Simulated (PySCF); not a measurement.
Mean harmonic wavenumber (cm⁻¹) of eight halogen compounds: PBE-D3(BJ) beside B3LYP-D3(BJ), computed with PySCF for isolated molecules in the bases named; differences from unrounded values. The eight are the first of their class met in an unordered collection, after screening for sound electronic states; none was chosen by its value. Each level has its own optimised geometry.

| molecule | basis | B3LYP-D3(BJ) | PBE-D3(BJ) | difference |
|---|---|---|---|---|
| C4H3Cl2F, SMILES C#C[C@H](F)C(Cl)Cl | def2-SVP | 1080 | 1044 | -36 |
| (E)-1-bromo-2-fluoroprop-1-ene (C₃H₄BrF), SMILES C/C(F)=C\Br | def2-SVP | 1306 | 1270 | -36 |
| trans-1,3,3,3-tetrafluoropropene (C3H2F4), SMILES F/C=C/C(F)(F)F | def2-SVP | 1047 | 1014 | -33 |
| 1-bromo-3-chloropropa-1,2-diene (C3H2BrCl), SMILES ClC=C=CBr | def2-SVP | 1104 | 1072 | -32 |
| 1,1-dichloroprop-1-ene (C3H4Cl2), SMILES ClC(Cl)=CC | def2-SVP | 1284 | 1250 | -34 |
| (E)-1-bromo-1-fluoroprop-1-ene (C3H4BrF), SMILES C/C=C(\F)Br | def2-SVP | 1306 | 1272 | -35 |
| C4H4Cl2, SMILES ClC1=C(Cl)CC1 | def2-SVP | 1255 | 1222 | -33 |
| C4H6F2, SMILES C(/C)(F)=C(\F)C | def2-SVP | 1350 | 1313 | -37 |

PBE-D3(BJ) lies below B3LYP-D3(BJ) in 8 and above it in 0 of the eight; the mean signed difference is -34 and the largest -37 cm⁻¹.
